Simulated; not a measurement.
The numbers below are computed, except where a source is named.
Np LXXIV, 20 electrons, occupied as [Ar] 3d2.

Code: a radial shooting solver on a logarithmic mesh with Libxc functionals. Model: Dirac Kohn-Sham, PBE, spin-unpolarised, spherical densities, finite nucleus; open shells fill j = l - 1/2 first; Fermi nuclear charge, rms radius 5.7436 fm.

Energy parts (eV):
total: -615534.35
kinetic: 789673.55
electron-nucleus: -1461452.56
Hartree: 63373.82
exchange-correlation: -7129.16

Orbitals (lengths in bohr, moments of r in powers of bohr; r(max) is where P^2 peaks; r(90%) holds 90 % of the orbital's charge):
\begin{tabular}{lrrrrrr}
orbital & occ. & eigenvalue (eV) & r(max) & <r> & <1/r> & r(90%) \\ \hline
1s1/2 & 2 & -124823.2 & 0.007972 & 0.01344 & 124.8 & 0.0249 \\
2s1/2 & 2 & -28197.02 & 0.04764 & 0.05526 & 31.87 & 0.0874 \\
2p1/2 & 2 & -27486.63 & 0.03387 & 0.04465 & 31.80 & 0.0756 \\
2p3/2 & 4 & -23395.58 & 0.04283 & 0.05479 & 23.24 & 0.0889 \\
3s1/2 & 2 & -10910.28 & 0.1309 & 0.1378 & 12.26 & 0.203 \\
3p1/2 & 2 & -10629.01 & 0.1205 & 0.1285 & 12.17 & 0.194 \\
3p3/2 & 4 & -9560.257 & 0.1367 & 0.1443 & 9.848 & 0.215 \\
3d3/2 & 2 & -9179.375 & 0.1037 & 0.1230 & 9.704 & 0.189 \\
3d5/2 & 0 & -8951.003 & 0.1079 & 0.1276 & 9.239 & 0.194 \\
\end{tabular}

The highest occupied level is 3d3/2 at -9179.4 eV. The electron density at the nucleus is 6.71e+06 e/bohr^3. Summed over all electrons, <r^2> = 0.2416 bohr^2, which gives a Langevin (diamagnetic) susceptibility term of -0.191 x 10^-6 cm^3/mol.

The calculation behind this took 0.07 s of wall time on one thread (processor not recorded).
